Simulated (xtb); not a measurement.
xtb input:

```bash
xtb mol.xyz --gfn 2 --sp --chrg 0 --uhf 0
```
mol.xyz:
```
6

S     -0.00363453    -0.14274570    -1.42474196
H      0.98044135     0.77796694    -1.50922476
H     -0.97661241     0.79001560    -1.50559534
S      0.00497619     0.14272871     1.42473961
H      0.96571839    -0.80260516     1.50581212
H     -0.99101385    -0.76510562     1.50904562
```

**Question.** Which total energy does the run end on?

**Answer.** -8.50256 Eh (GFN2-xTB).

This state (charge 0, singlet) is run at the relaxed geometry of the species with charge 1 and multiplicity 2.
